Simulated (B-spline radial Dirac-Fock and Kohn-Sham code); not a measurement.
**Binding energies of Pa³¹⁺**

System: the Pa³¹⁺ ion in the configuration 1s2 2s2 2p6 3s2 3p6 3d10 4s2 4p6 4d10 4f14; nuclear rms radius 5.6995 fm (A = 231).

Model: ΔSCF Dirac-Fock with Breit, self-energy and vacuum polarisation, finite nucleus, configuration average. Program: a B-spline atomic structure program. Correlation energy is missing from these numbers. Energies are counted from the vacuum level.

All terms are in eV, carry their sign (relaxation lowers the binding energy) and add up to the binding energy; ⟨r⟩ is the mean radius of the orbital in the initial state.

```
subshell  −ε (Koopmans)  relaxation    Gaunt  retardation      QED  binding energy  ⟨r⟩ (bohr)
       K       114343.3      -86.31  -510.04        48.96  -246.35        113549.6       0.014
      L1        22190.8      -46.01   -61.91         4.78   -40.55         22047.1       0.057
      L2        21399.7      -51.50  -104.58        10.12    -3.02         21250.7       0.047
      L3        17766.1      -45.88   -66.82        15.79    -5.29         17663.9       0.057
      M1         6317.2      -20.72   -12.66         1.01    -9.63          6275.2       0.149
      M2         5959.3      -22.15   -21.19         1.74    -1.05          5916.7       0.140
      M3         5113.0      -19.22   -13.22         3.27    -1.47          5082.4       0.158
      M4         4548.8      -22.55    -9.87         1.03     0.60          4518.0       0.137
      M5         4377.0      -21.56    -7.09         1.11     0.17          4349.6       0.142
      N1         2267.9       -4.61    -3.38         0.31    -2.63          2257.6       0.323
      N2         2106.0       -4.77    -5.45         0.47    -0.27          2095.9       0.321
      N3         1879.1       -3.66    -3.26         0.87    -0.39          1872.6       0.354
      N4         1619.4       -3.96    -2.11         0.23     0.14          1613.7       0.349
      N5         1576.6       -3.61    -1.43         0.26     0.03          1571.8       0.359
      N6         1236.3       -4.33    -0.51         0.02     0.12          1231.6       0.343
      N7         1225.2       -4.14    -0.20         0.02     0.08          1220.9       0.348
```

For the deepest level, K (1s), the Breit terms make up -0.406 % of the binding energy, QED -0.217 % and orbital relaxation -0.076 %.

Going to the tabulated ground configuration of the next ion removes an electron from N7 (4f7/2), computed at 1220.9 eV. NIST lists 1150 ± 60 eV as the ionisation energy of this species (theoretical), -70.94 eV from the computed value.
